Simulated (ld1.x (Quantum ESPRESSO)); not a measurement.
protactinium (Pa): excitation energies, all-electron against TM

protactinium (Pa), norm-conserving Troullier–Martins (Kleinman–Bylander form), made with ld1.x (Quantum ESPRESSO) 7.5 (PBE, fully relativistic). Core [Rn], reference 5f2 6d1 7s1.5 7p0 (charge +0.5). Waves: 7p (bound, empty): rc 3.20 bohr; 6d (bound): rc 2.95 bohr; 5f (bound): rc 2.24 bohr; 7s (bound): rc 3.25 bohr. Local part: the s channel. Core correction: none.

Open shells are filled in proportion to 2j + 1 (rel_dist='average').

Energies are relative to the spin-unpolarised reference configuration 5f2 6d1 7s1.5 7p0; without spin polarisation the order of configurations can differ from experiment.

```json
{"valence configuration": "5f2 6d1 7s2 7p0", "charge": "0", "ΔE all-electron (eV)": "-2.679", "error AE − PS (meV)": "+1.6"}
{"valence configuration": "5f2 6d1 7s1 7p0", "charge": "+1", "ΔE all-electron (eV)": "3.918", "error AE − PS (meV)": "+5.4"}
{"valence configuration": "5f2 6d1 7s0 7p0", "charge": "+2", "ΔE all-electron (eV)": "15.742", "error AE − PS (meV)": "+151"}
{"valence configuration": "5f3 6d0 7s1 7p0", "charge": "+1", "ΔE all-electron (eV)": "4.415", "error AE − PS (meV)": "-55"}
{"valence configuration": "5f1 6d2 7s2 7p0", "charge": "0", "ΔE all-electron (eV)": "-1.842", "error AE − PS (meV)": "+91"}
{"valence configuration": "5f1 6d0 7s0 7p0", "charge": "+4", "ΔE all-electron (eV)": "64.365", "error AE − PS (meV)": "-74"}
{"valence configuration": "5f2 6d1 7s0 7p2", "charge": "0", "ΔE all-electron (eV)": "3.548", "error AE − PS (meV)": "+54"}
```

Levels in the configuration 5f3 6d0 7s1 7p0:

| level | all-electron (eV) | pseudo (eV) |
| --- | --- | --- |
| 5f j=5/2 | -6.040 | -5.497 |
| 5f j=7/2 | -5.413 | -4.878 |
| 7s j=1/2 | -8.585 | -8.477 |

Note: ghost states, extra bound levels that the all-electron valence spectrum of the same l lacks: p1/2 at -410.4 eV, p3/2 at -40.7 eV. A true bound ghost makes a file unfit for plane-wave use.

Cost: the calculation behind this needed 2.6 s on one thread (processor not recorded).
